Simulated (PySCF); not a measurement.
Polarisability and C₆ of At (astatine, neutral)

[Xe] 4f14 5d10 6s2 6p5, 2P determinant. All numbers are calculated (PySCF 2.14, scalar relativity through the core potential, in def2-QZVPPD with the def2 core potential (60 electrons)). Coupled (time-dependent) response in atomic units; α is the mean over directions.

```csv
method,mean α (bohr³),"α xx, yy, zz",C₆ (like pair),S(−4)
UHF,38.33,"34.47, 40.26, 40.26",471.1,286.5
PBE,41.92,"37.31, 44.23, 44.23",521.6,378.7
PBE0,40.11,"35.87, 42.23, 42.23",496.0,329.8
```

S(−4) is the Cauchy moment in α(ω) = α(0) + S(−4) ω² + …

Reference α: 42 ± 4 bohr³ (recommended; Schwerdtfeger and Nagle, table of static dipole polarizabilities (2023 update)). Published C₆: 351.0 (Gould and Bucko (2016)).

Spin-orbit coupling is absent.

α(iu) at PBE0:

```csv
u (hartree),α(iu) (bohr³)
0,40.11
0.0500,39.31
0.100,37.15
0.200,30.92
0.300,24.79
0.500,16.10
0.750,10.26
1.00,7.177
1.50,4.239
2.00,2.892
3.00,1.648
5.00,0.7540
```

A single London oscillator, α(iu) = α/(1 + u²/ω²), gives C₆ = (3/4) ω α². Matching the computed C₆ needs ω = 4 × 496.0 / (3 × 40.11²) = 0.411 hartree.

The components differ because the open shell of this determinant is not spherical; for a pure term their mean is the scalar polarisability.

Energies and moments cover only the electrons outside the core potential. Spin-orbit coupling, absent here, splits the open shell strongly.
